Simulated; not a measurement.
Ideal-gas functions of `IC1CO1` at 400 K and 1 bar, from a frequency run at PBE0-D4/def2-TZVP.

Molar mass 169.95 g/mol, point group C1 (symmetry number 1), electronic degeneracy 1, moments of inertia 26.225, 255.341, 263.151 u Å². Harmonic wavenumbers (cm⁻¹, unscaled): 258, 304, 524, 872, 924, 1007, 1089, 1154, 1173, 1258, 1351, 1518, 3119, 3176, 3218.

Use S(trans) = R[1.5 ln M + 2.5 ln T − 1.1517]; rotational temperatures θ = 24.2544 K / I; S(rot) = R[ln(√π/σ · √(T³/θAθBθC)) + 1.5]; for each mode x = 1.438777 ν̃/T, S = R[x/(eˣ − 1) − ln(1 − e⁻ˣ)] and H = RT x/(eˣ − 1); 1 cm⁻¹ = 0.0119627 kJ/mol; R = 8.31446 J/(mol·K).

By hand: the entropy, in J/(mol·K).

Translation 179.0. Rotation: θ = 0.9249, 0.095, 0.0922 K, giving 112.0. Vibration, mode by mode: 9.23, 7.97, 4.18, 1.55, 1.34, 1.05, 0.83, 0.68, 0.65, 0.50, 0.38, 0.23, 0.00, 0.00, 0.00, in all 28.6. Electronic 0.0. Sum 319.6 J/(mol·K).

By hand: H − E and G − E in kJ/mol, counted from the electronic energy.

Zero-point energy ½ × 20945 × 0.0119627 = 125.3; thermal vibration 7.3; translation, rotation and pV give 4 RT = 13.3. H − E = 145.9 kJ/mol, and G − E = 145.9 − 400 × 319.6/1000 = 18.1 kJ/mol.

Vibration gives 9 % of the entropy. The sum counts one conformer and one mirror image; others add a mixing term.

Wall times of runs on this molecule (7 atoms): PBE0-D4/def2-TZVP relaxation, 31 s; PBE0-D4/def2-TZVP vibrational analysis, 2 min. They ran on 2 threads of Arm Neoverse V1. The hosts were shared, so the times are rough. The program was a development build.
